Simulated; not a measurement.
BF, singlet, at a GFN2-xTB geometry; HF/cc-pVDZ.

This input is right and runs as meant.

The program was given this input:
Input:
```yaml
crystal:
  periodic: [false, false, false]
  atoms:
    - {symbol: B, position_ang: [-0.00000000, -0.00000000, -0.79987693]}
    - {symbol: F, position_ang: [0.00000000, 0.00000000, 0.44437607]}
basis:
  gaussian:
    orbitals: cc-pVDZ
hamiltonian:
  xc: hf
```

It converges to -124.10682 Eh.

Edit:
```diff
   xc: hf
+total_charge: 1
```

**Question.** What happens when this is run?

**Answer.** The charge was typed as 1. The run ends without an error, but with the wrong result: -123.74204 Eh against -124.10682 Eh for the correct input (228.9 kcal/mol). Signs: <S^2> 0.75 in place of 0.00.

Edit:
Input:
```diff
   atoms:
-    - {symbol: B, position_ang: [-0.00000000, -0.00000000, -0.79987693]}
-    - {symbol: F, position_ang: [0.00000000, 0.00000000, 0.44437607]}
+    - {symbol: B, position_ang: [-0.00000000, -0.00000000, -1.51154833]}
+    - {symbol: F, position_ang: [0.00000000, 0.00000000, 0.83974907]}
 basis:
```

**Question.** What does the program do after this edit?

**Answer.** Coordinates in bohr were typed under position_ang. The run ends without an error, but with the wrong result: -123.90230 Eh against -124.10682 Eh for the correct input (128.3 kcal/mol).

Edit:
```diff
 crystal:
-  periodic: [false, false, false]
   atoms:
```

**Question.** Predict the outcome of the edited job.

**Answer.** periodic was left out. The program stops before any SCF cycle: `Error: YAML parse error: error: line 2 column 3: crystal: missing field 'lattice' (a structure is typed as 'lattice' and 'atoms', a molecule's as 'atoms' in Å alone, or read from a run's directory, 'checkpoint')`.

Edit:
Input:
```diff
   gaussian:
-    orbitals: cc-pVDZ
+    orbitals_basis: cc-pVDZ
 hamiltonian:
```

**Question.** Predict the outcome of the edited job.

**Answer.** A key is misspelt. The program stops before any SCF cycle: `Error: YAML parse error: error: line 8 column 5: unknown field 'orbitals_basis', expected one of orbitals, fitting, final_grid, nuclear_model, ghost_atoms, point_charges, symmetry_tolerance_ang, pivot_positions_ang, initial_orbitals, maximum_overlap, occupatio`.
